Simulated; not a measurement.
**Nudged elastic band run: Cl2H6HfN2O**

Input:

```yaml
crystal:
  periodic: [false, false, false]
  atoms:
    - { symbol: Hf, position_ang: [0.097623, 0.503434, -0.289585] }
    - { symbol: O, position_ang: [0.4259, -0.403873, 1.896313] }
    - { symbol: H, position_ang: [-0.435884, -0.571347, 2.303647] }
    - { symbol: "N", position_ang: [2.020635, -0.004382, -0.625246] }
    - { symbol: H, position_ang: [2.460969, -0.911986, -0.4714] }
    - { symbol: H, position_ang: [2.700113, 0.62118, -1.057164] }
    - { symbol: Cl, position_ang: [-0.664107, 1.424886, -2.344596] }
    - { symbol: "N", position_ang: [-1.175855, -1.083726, -0.194408] }
    - { symbol: H, position_ang: [-1.132352, -1.924311, 0.375163] }
    - { symbol: H, position_ang: [-1.899548, -1.212588, -0.899704] }
    - { symbol: Cl, position_ang: [-0.070436, 2.45755, 1.155433] }
    - { symbol: H, position_ang: [0.807641, 0.329365, 2.406047] }
basis:
  gaussian: { orbitals: def2-SVP }
hamiltonian:
  xc: pbe0
  dispersion: d4
neb:
  order_check: false
  images: 5
  f_tol: 0.05
  max_iterations: 60
  final_atoms:
    - { symbol: Hf, position_ang: [-0.05099653, 0.51216212, -0.26079447] }
    - { symbol: O, position_ang: [0.29594221, -0.38455131, 1.93167188] }
    - { symbol: H, position_ang: [0.14042303, 0.34722106, 2.54785107] }
    - { symbol: "N", position_ang: [1.92131459, -0.01043216, -0.37998895] }
    - { symbol: H, position_ang: [2.28549149, -0.92479425, -0.6398642] }
    - { symbol: H, position_ang: [2.64819651, 0.68147856, -0.5633829] }
    - { symbol: Cl, position_ang: [-0.56459904, 1.40101607, -2.40156784] }
    - { symbol: "N", position_ang: [-1.19707771, -1.14501184, -0.34058814] }
    - { symbol: H, position_ang: [-1.39278944, -1.75317131, 0.45077058] }
    - { symbol: H, position_ang: [-1.74093805, -1.44367636, -1.14672895] }
    - { symbol: Cl, position_ang: [-0.47072611, 2.41700642, 1.19002176] }
    - { symbol: H, position_ang: [1.26045804, -0.473045, 1.86710015] }
  initial_path:
    images:
      - { positions_ang: [[0.097623, 0.503434, -0.289585], [0.4259, -0.403873, 1.896313], [-0.435884, -0.571347, 2.303647], [2.020635, -0.004382, -0.625246], [2.460969, -0.911986, -0.4714], [2.700113, 0.62118, -1.057164], [-0.664107, 1.424886, -2.344596], [-1.175855, -1.083726, -0.194408], [-1.132352, -1.924311, 0.375163], [-1.899548, -1.212588, -0.899704], [-0.070436, 2.45755, 1.155433], [0.807641, 0.329365, 2.406047]] }
      - { positions_ang: [[0.06441909, 0.33874493, -0.19094361], [0.30830897, -0.24764574, 2.07238788], [-0.57021538, -0.43437561, 2.46755872], [2.032204, -0.04205772, -0.68053353], [2.47376687, -0.96276128, -0.63560868], [2.66611823, 0.67034811, -1.03834693], [-0.81133339, 1.65180365, -1.84548412], [-1.16978135, -1.30682008, -0.34754058], [-1.32247368, -2.05773221, 0.26782006], [-1.65544004, -1.48414311, -1.15903178], [0.35596404, 2.44783673, 1.03799902], [0.76316165, 0.65100431, 2.30622356]] }
      - { positions_ang: [[0.03121519, 0.17405586, -0.09230222], [0.19071793, -0.09141847, 2.24846276], [-0.70454675, -0.29740421, 2.63147044], [2.04377301, -0.07973344, -0.73582107], [2.48656473, -1.01353655, -0.79981736], [2.63212346, 0.71951622, -1.01952986], [-0.95855979, 1.8787213, -1.34637224], [-1.1637077, -1.52991416, -0.50067316], [-1.51259536, -2.19115342, 0.16047712], [-1.41133209, -1.75569822, -1.41835956], [0.78236407, 2.43812347, 0.92056504], [0.7186823, 0.97264362, 2.20640012]] }
      - { positions_ang: [[-0.00198872, 0.0093668, 0.00633917], [0.0731269, 0.06480879, 2.42453763], [-0.83887813, -0.16043282, 2.79538216], [2.05534201, -0.11740916, -0.7911086], [2.4993626, -1.06431183, -0.96402605], [2.59812869, 0.76868433, -1.0007128], [-1.10578618, 2.10563895, -0.84726037], [-1.15763405, -1.75300824, -0.65380574], [-1.70271704, -2.32457462, 0.05313418], [-1.16722413, -2.02725332, -1.67768735], [1.20876411, 2.4284102, 0.80313107], [0.67420295, 1.29428292, 2.10657668]] }
      - { positions_ang: [[-0.01832466, 0.17696524, -0.08270538], [0.14739867, -0.08497791, 2.26024905], [-0.51244441, 0.00878514, 2.7128718], [2.0106662, -0.08175016, -0.65406872], [2.42807223, -1.01780597, -0.8559721], [2.61481797, 0.73961574, -0.85493616], [-0.92539047, 1.87076465, -1.36536286], [-1.17078194, -1.55034277, -0.54939987], [-1.59940784, -2.13410685, 0.18567965], [-1.3584621, -1.83272767, -1.50070121], [0.64893403, 2.42460894, 0.93209463], [0.86962131, 0.70517361, 2.02675117]] }
      - { positions_ang: [[-0.03466059, 0.34456368, -0.17174993], [0.22167044, -0.23476461, 2.09596046], [-0.18601069, 0.1780031, 2.63036143], [1.9659904, -0.04609116, -0.51702883], [2.35678186, -0.97130011, -0.74791815], [2.63150724, 0.71054715, -0.70915953], [-0.74499476, 1.63589036, -1.88346535], [-1.18392982, -1.3476773, -0.44499401], [-1.49609864, -1.94363908, 0.31822512], [-1.54970008, -1.63820201, -1.32371508], [0.08910396, 2.42080768, 1.0610582], [1.06503968, 0.11606431, 1.94692566]] }
      - { positions_ang: [[-0.05099653, 0.51216212, -0.26079447], [0.29594221, -0.38455131, 1.93167188], [0.14042303, 0.34722106, 2.54785107], [1.92131459, -0.01043216, -0.37998895], [2.28549149, -0.92479425, -0.6398642], [2.64819651, 0.68147856, -0.5633829], [-0.56459904, 1.40101607, -2.40156784], [-1.19707771, -1.14501184, -0.34058814], [-1.39278944, -1.75317131, 0.45077058], [-1.74093805, -1.44367636, -1.14672895], [-0.47072611, 2.41700642, 1.19002176], [1.26045804, -0.473045, 1.86710015]] }
```

Launched with:

```bash
$ dft run input.yaml --threads 4 --pin off --max-ram 5120MiB --backend cpu --events-out ev --progress --plain --runs-dir out
```

Output, in part (warnings, iteration lines):

```
WARN: NEB end point (image 0): max|allowed force component| = 1.503e-1 eV/Å (the criterion of neb.relax_end_points is 1.000e-2). That is over neb.f_tol: it is no minimum, so the barrier can be far off. Relax it first
NEB end point (image 6): max|allowed force component| = 2.188e-2 eV/Å (the criterion of neb.relax_end_points is 1.000e-2)
NEB iter   1: max|band force component| = 1.434e1 eV/Å  barrier→ = 4.0919 eV  barrier← = 4.1697 eV  Δτ_max = 0.2000 Å  (206 SCF iters)
NEB iter   2: max|band force component| = 1.938e0 eV/Å  barrier→ = 2.0772 eV  barrier← = 2.1549 eV  Δτ_max = 0.2000 Å  (176 SCF iters)
NEB iter   3: max|band force component| = 1.268e0 eV/Å  barrier→ = 1.2688 eV  barrier← = 1.3465 eV  Δτ_max = 0.2000 Å  (177 SCF iters)
NEB iter   4: max|band force component| = 1.151e0 eV/Å  barrier→ = 1.2013 eV  barrier← = 1.2791 eV  Δτ_max = 0.1968 Å  (183 SCF iters)
NEB iter   5: max|band force component| = 1.329e0 eV/Å  barrier→ = 0.9303 eV  barrier← = 1.0080 eV  Δτ_max = 0.0995 Å  (161 SCF iters)
NEB iter   6: max|band force component| = 1.527e0 eV/Å  barrier→ = 0.7144 eV  barrier← = 0.7922 eV  Δτ_max = 0.0501 Å  (156 SCF iters)
NEB iter   7: max|band force component| = 1.653e0 eV/Å  barrier→ = 0.6982 eV  barrier← = 0.7759 eV  Δτ_max = 0.1002 Å  (158 SCF iters)
NEB iter   8: max|band force component| = 1.215e0 eV/Å  barrier→ = 0.5404 eV  barrier← = 0.6181 eV  Δτ_max = 0.1989 Å  (155 SCF iters)
NEB iter   9: max|band force component| = 1.545e0 eV/Å  barrier→ = 0.4897 eV  barrier← = 0.5674 eV  Δτ_max = 0.1001 Å  (156 SCF iters)
NEB iter  10: max|band force component| = 1.697e0 eV/Å  barrier→ = 0.4643 eV  barrier← = 0.5421 eV  Δτ_max = 0.1994 Å  (156 SCF iters)
NEB iter  11: max|band force component| = 1.916e0 eV/Å  barrier→ = 0.4321 eV  barrier← = 0.5099 eV  Δτ_max = 0.1991 Å  (159 SCF iters)
NEB iter  12: max|band force component| = 2.083e0 eV/Å  barrier→ = 0.4089 eV  barrier← = 0.4867 eV  Δτ_max = 0.2000 Å  (159 SCF iters)
NEB iter  13: max|band force component| = 2.045e0 eV/Å  barrier→ = 0.3361 eV  barrier← = 0.4139 eV  Δτ_max = 0.1989 Å  (165 SCF iters)
NEB iter  14: max|band force component| = 2.229e0 eV/Å  barrier→ = 0.3201 eV  barrier← = 0.3979 eV  Δτ_max = 0.1971 Å  (170 SCF iters)
NEB iter  15: max|band force component| = 2.096e0 eV/Å  barrier→ = 0.2602 eV  barrier← = 0.3379 eV  Δτ_max = 0.1997 Å  (152 SCF iters)
NEB iter  16: max|band force component| = 2.189e0 eV/Å  barrier→ = 0.1776 eV  barrier← = 0.2554 eV  Δτ_max = 0.1986 Å  (152 SCF iters)
NEB iter  17: max|band force component| = 1.279e0 eV/Å  barrier→ = 0.1006 eV  barrier← = 0.1784 eV  Δτ_max = 0.1973 Å  (153 SCF iters)
NEB iter  18: max|band force component| = 8.444e-1 eV/Å  barrier→ = 0.0645 eV  barrier← = 0.1423 eV  Δτ_max = 0.1960 Å  (167 SCF iters)
NEB iter  19: max|band force component| = 6.730e-1 eV/Å  barrier→ = 0.0197 eV  barrier← = 0.0975 eV  Δτ_max = 0.1583 Å  (152 SCF iters)
NEB iter  20: max|band force component| = 4.701e-1 eV/Å  barrier→ = 0.0047 eV  barrier← = 0.0824 eV  CI = image 3  Δτ_max = 0.1179 Å  (159 SCF iters)
NEB iter  21: max|band force component| = 2.380e-1 eV/Å  barrier→ = -0.0190 eV  barrier← = 0.0588 eV  CI = image 1  Δτ_max = 0.1920 Å  (158 SCF iters)
NEB iter  22: max|band force component| = 1.677e-1 eV/Å  barrier→ = -0.0122 eV  barrier← = 0.0655 eV  CI = image 1  Δτ_max = 0.1916 Å  (156 SCF iters)
NEB iter  23: max|band force component| = 1.301e-1 eV/Å  barrier→ = -0.0052 eV  barrier← = 0.0725 eV  CI = image 1  Δτ_max = 0.0721 Å  (154 SCF iters)
NEB iter  24: max|band force component| = 1.046e-1 eV/Å  barrier→ = -0.0025 eV  barrier← = 0.0752 eV  CI = image 1  Δτ_max = 0.0524 Å  (159 SCF iters)
NEB iter  25: max|band force component| = 9.058e-2 eV/Å  barrier→ = -0.0016 eV  barrier← = 0.0762 eV  CI = image 1  Δτ_max = 0.0504 Å  (155 SCF iters)
NEB iter  26: max|band force component| = 7.792e-2 eV/Å  barrier→ = -0.0032 eV  barrier← = 0.0746 eV  CI = image 1  Δτ_max = 0.0458 Å  (154 SCF iters)
NEB iter  27: max|band force component| = 1.285e-1 eV/Å  barrier→ = -0.0043 eV  barrier← = 0.0735 eV  CI = image 1  Δτ_max = 0.0400 Å  (150 SCF iters)
NEB iter  28: max|band force component| = 6.855e-2 eV/Å  barrier→ = -0.0041 eV  barrier← = 0.0736 eV  CI = image 1  Δτ_max = 0.0364 Å  (150 SCF iters)
NEB iter  29: max|band force component| = 1.299e-1 eV/Å  barrier→ = -0.0035 eV  barrier← = 0.0743 eV  CI = image 1  Δτ_max = 0.0444 Å  (150 SCF iters)
NEB iter  30: max|band force component| = 6.809e-2 eV/Å  barrier→ = -0.0039 eV  barrier← = 0.0738 eV  CI = image 1  Δτ_max = 0.0593 Å  (142 SCF iters)
NEB iter  31: max|band force component| = 1.546e-1 eV/Å  barrier→ = -0.0040 eV  barrier← = 0.0737 eV  CI = image 1  Δτ_max = 0.0596 Å  (124 SCF iters)
NEB iter  32: max|band force component| = 5.709e-2 eV/Å  barrier→ = -0.0051 eV  barrier← = 0.0726 eV  CI = image 1  Δτ_max = 0.0644 Å  (131 SCF iters)
NEB iter  33: max|band force component| = 1.410e-1 eV/Å  barrier→ = -0.0041 eV  barrier← = 0.0737 eV  CI = image 1  Δτ_max = 0.0618 Å  (135 SCF iters)
NEB iter  34: max|band force component| = 6.036e-2 eV/Å  barrier→ = -0.0045 eV  barrier← = 0.0733 eV  CI = image 1  Δτ_max = 0.0653 Å  (132 SCF iters)
NEB iter  35: max|band force component| = 1.287e-1 eV/Å  barrier→ = -0.0035 eV  barrier← = 0.0742 eV  CI = image 1  Δτ_max = 0.0678 Å  (134 SCF iters)
NEB iter  36: max|band force component| = 6.695e-2 eV/Å  barrier→ = -0.0049 eV  barrier← = 0.0728 eV  CI = image 1  Δτ_max = 0.0679 Å  (146 SCF iters)
NEB iter  37: max|band force component| = 1.129e-1 eV/Å  barrier→ = -0.0041 eV  barrier← = 0.0737 eV  CI = image 1  Δτ_max = 0.0638 Å  (145 SCF iters)
NEB iter  38: max|band force component| = 6.351e-2 eV/Å  barrier→ = -0.0042 eV  barrier← = 0.0736 eV  CI = image 1  Δτ_max = 0.0624 Å  (147 SCF iters)
NEB iter  39: max|band force component| = 9.390e-2 eV/Å  barrier→ = -0.0035 eV  barrier← = 0.0742 eV  CI = image 1  Δτ_max = 0.0822 Å  (155 SCF iters)
NEB iter  40: max|band force component| = 7.144e-2 eV/Å  barrier→ = -0.0046 eV  barrier← = 0.0732 eV  CI = image 1  Δτ_max = 0.1128 Å  (160 SCF iters)
NEB iter  41: max|band force component| = 1.398e-1 eV/Å  barrier→ = -0.0050 eV  barrier← = 0.0728 eV  CI = image 1  Δτ_max = 0.0913 Å  (156 SCF iters)
NEB iter  42: max|band force component| = 5.404e-2 eV/Å  barrier→ = -0.0056 eV  barrier← = 0.0722 eV  CI = image 1  Δτ_max = 0.0953 Å  (155 SCF iters)
NEB iter  43: max|band force component| = 8.329e-2 eV/Å  barrier→ = -0.0038 eV  barrier← = 0.0740 eV  CI = image 1  Δτ_max = 0.1527 Å  (159 SCF iters)
NEB iter  44: max|band force component| = 1.088e-1 eV/Å  barrier→ = -0.0049 eV  barrier← = 0.0729 eV  CI = image 1  Δτ_max = 0.1137 Å  (155 SCF iters)
NEB iter  45: max|band force component| = 9.188e-2 eV/Å  barrier→ = -0.0057 eV  barrier← = 0.0721 eV  CI = image 1  Δτ_max = 0.0607 Å  (159 SCF iters)
NEB iter  46: max|band force component| = 6.760e-2 eV/Å  barrier→ = -0.0041 eV  barrier← = 0.0736 eV  CI = image 1  Δτ_max = 0.0655 Å  (145 SCF iters)
NEB iter  47: max|band force component| = 8.992e-2 eV/Å  barrier→ = -0.0020 eV  barrier← = 0.0757 eV  CI = image 1  Δτ_max = 0.0329 Å  (163 SCF iters)
NEB iter  48: max|band force component| = 9.391e-2 eV/Å  barrier→ = -0.0017 eV  barrier← = 0.0760 eV  CI = image 1  Δτ_max = 0.0126 Å  (121 SCF iters)
NEB iter  49: max|band force component| = 9.935e-2 eV/Å  barrier→ = -0.0017 eV  barrier← = 0.0761 eV  CI = image 1  Δτ_max = 0.0063 Å  (125 SCF iters)
NEB iter  50: max|band force component| = 9.445e-2 eV/Å  barrier→ = -0.0017 eV  barrier← = 0.0761 eV  CI = image 1  Δτ_max = 0.0126 Å  (118 SCF iters)
NEB iter  51: max|band force component| = 1.006e-1 eV/Å  barrier→ = -0.0012 eV  barrier← = 0.0766 eV  CI = image 1  Δτ_max = 0.0078 Å  (143 SCF iters)
NEB iter  52: max|band force component| = 1.213e-1 eV/Å  barrier→ = -0.0007 eV  barrier← = 0.0771 eV  CI = image 1  Δτ_max = 0.0240 Å  (125 SCF iters)
NEB iter  53: max|band force component| = 1.256e-1 eV/Å  barrier→ = -0.0014 eV  barrier← = 0.0764 eV  CI = image 1  Δτ_max = 0.0253 Å  (139 SCF iters)
NEB iter  54: max|band force component| = 7.457e-2 eV/Å  barrier→ = -0.0031 eV  barrier← = 0.0747 eV  CI = image 1  Δτ_max = 0.0286 Å  (137 SCF iters)
NEB iter  55: max|band force component| = 1.106e-1 eV/Å  barrier→ = -0.0020 eV  barrier← = 0.0758 eV  CI = image 1  Δτ_max = 0.0496 Å  (141 SCF iters)
NEB iter  56: max|band force component| = 1.486e-1 eV/Å  barrier→ = -0.0033 eV  barrier← = 0.0745 eV  CI = image 1  Δτ_max = 0.0503 Å  (130 SCF iters)
NEB iter  57: max|band force component| = 5.850e-2 eV/Å  barrier→ = -0.0059 eV  barrier← = 0.0718 eV  CI = image 1  Δτ_max = 0.0615 Å  (148 SCF iters)
NEB iter  58: max|band force component| = 8.779e-2 eV/Å  barrier→ = -0.0030 eV  barrier← = 0.0748 eV  CI = image 1  Δτ_max = 0.0253 Å  (144 SCF iters)
NEB iter  59: max|band force component| = 8.812e-2 eV/Å  barrier→ = -0.0013 eV  barrier← = 0.0764 eV  CI = image 1  Δτ_max = 0.0238 Å  (135 SCF iters)
NEB iter  60: max|band force component| = 9.548e-2 eV/Å  barrier→ = -0.0016 eV  barrier← = 0.0762 eV  CI = image 1  Δτ_max = 0.0272 Å  (133 SCF iters)
Error: NEB band did not converge after 60 iterations: max|band force component| = 9.55e-2 eV/Å (threshold 5.0e-2); raise `neb.max_iterations` in a new run, which can start from the last band evaluated (`neb.initial_path`, with `crystal.atoms` and `neb.final_atoms` set to its first and last images), …
```

It did not converge within its limit. The band didn't meet its force threshold, so its energies are provisional: the largest band force was still 0.10 eV/Å, and over the last iterations the top stayed at 0.00 eV. The end points aren't both relaxed to the band's threshold either.

Final band:

```csv
image,path coordinate (Å),energy (kcal/mol)
0,0.00,0.0
1,0.05,0.0
2,0.66,-0.5
3,1.27,-0.6
4,1.87,-0.8
5,2.48,-1.3
6,3.09,-1.8
```

The run took 14 min on 4 threads of Arm Neoverse V2, on a shared host, peak memory 0.44 GiB.
